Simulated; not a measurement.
Species: the mendelevium ion Md3+. Configuration: [Rn] 5f12 (the NIST ground configuration). Method: scalar-relativistic Kohn-Sham, BLYP, spin-polarised, spherical densities, point nucleus; open shells are filled with parallel spins first (spin-orbit coupling, left out, can overturn this in heavy ions); computed with a radial shooting solver on a logarithmic mesh with Libxc functionals.

Normalised radial functions P(r) = r R(r), r in bohr:

r            6s up  6s down
0.0005736   0.0695   0.0693
0.0007712   0.0827   0.0823
0.001029    0.0969   0.0965
0.001383    0.1125   0.1121
0.001845    0.1279   0.1273
0.00248     0.1421   0.1415
0.003308    0.1516   0.1510
0.004447    0.1529   0.1523
0.005931    0.1405   0.1399
0.007975    0.1073   0.1069
0.01064     0.0500   0.0498
0.01419    -0.0318  -0.0317
0.01907    -0.1292  -0.1287
0.02544    -0.2064  -0.2056
0.0342     -0.2168  -0.2159
0.04562    -0.1138  -0.1133
0.06133     0.0988   0.0984
0.0818      0.2885   0.2873
0.11        0.2571   0.2560
0.1467     -0.0687  -0.0685
0.1972     -0.4094  -0.4077
0.263      -0.2758  -0.2746
0.3536      0.3209   0.3197
0.4717      0.6124   0.6095
0.6341      0.0647   0.0635
0.8458     -0.7802  -0.7777
1.137      -1.1040  -1.1017
1.517      -0.8000  -0.8021
2.039      -0.3438  -0.3476
2.72       -0.0896  -0.0917
3.656      -0.0118  -0.0122
4.877      -0.0007  -0.0008

6s up: eigenvalue -92.300 eV, 5 radial nodes at r = 0.0128, 0.0541, 0.140, 0.305, 0.648 bohr, <r> = 1.21 bohr, 90 % of the charge inside 1.72 bohr. 6s down: eigenvalue -91.264 eV, 5 radial nodes at r = 0.0128, 0.0541, 0.140, 0.305, 0.648 bohr, <r> = 1.21 bohr, 90 % of the charge inside 1.73 bohr.

Timing: the run behind this took 0.33 s on one thread (processor not recorded).
